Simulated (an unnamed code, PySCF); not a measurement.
Gas-phase reaction R1 + R2 → P1 + P2, each structure at its B3LYP-D3(BJ)/def2-SVP stationary point, reached from a drawn start (curvature not checked).
R1, F2H6O2Si3 (SMILES F[Si](F)(O[SiH3])O[SiH3]) (charge 0, multiplicity 1):
| atom | x (Å) | y (Å) | z (Å) |
|---|---|---|---|
| F | 0.8174 | 2.3011 | -0.3740 |
| Si | 0.1598 | 0.9255 | -0.8811 |
| F | 0.3801 | 0.8787 | -2.4695 |
| O | -1.4253 | 0.9124 | -0.5501 |
| Si | -2.5888 | 0.0395 | 0.2781 |
| O | 0.9128 | -0.3291 | -0.1773 |
| Si | 2.3299 | -0.8974 | 0.5066 |
| H | -2.7031 | -1.3251 | -0.3054 |
| H | -3.8760 | 0.7661 | 0.1397 |
| H | -2.2098 | -0.0643 | 1.7144 |
| H | 2.4448 | -0.3844 | 1.8987 |
| H | 3.4981 | -0.4419 | -0.2958 |
| H | 2.2603 | -2.3811 | 0.5158 |
P1: FH7O3Si3 (SMILES O[Si](F)(O[SiH3])O[SiH3]), charge 0, multiplicity 1.
P2, HF (SMILES F) (charge 0, multiplicity 1):
```csv
atom,x (Å),y (Å),z (Å)
F,0.0000,0.0000,0.4624
H,0.0000,0.0000,-0.4624
```
R2: H2O (SMILES O), charge 0, multiplicity 1.

P less R. No zero-point or thermal terms. One arrangement of each flexible species, with no search for the lowest.

Cores are frozen in the correlated methods.

The values were computed with the unnamed code (Gaussian orbitals); PySCF for the D3/D4 terms. All values are computed, each at the level named.

PBE/def2-TZVPPD gives 38.9 kJ/mol for the reaction energy.

Problem. Predict the shift from PBE, with its sign, for: PBE-D3(BJ)/def2-TZVPPD, r2SCAN/def2-TZVPPD, PBE0/def2-TZVPPD, wB97M-V/def2-TZVPPD, MP2/aug-cc-pV(Q+d)Z, CCSD(T)/aug-cc-pV(D+d)Z.

Solution. PBE-D3(BJ)/def2-TZVPPD -2.4; r2SCAN/def2-TZVPPD 1.2; PBE0/def2-TZVPPD -1.1; wB97M-V/def2-TZVPPD -1.5; MP2/aug-cc-pV(Q+d)Z -1.3; CCSD(T)/aug-cc-pV(D+d)Z -1.7 kJ/mol. 1 of 6 lie above PBE; the widest gap is to PBE-D3(BJ)/def2-TZVPPD.

The unnamed code is a quantum-chemistry and plane-wave program.
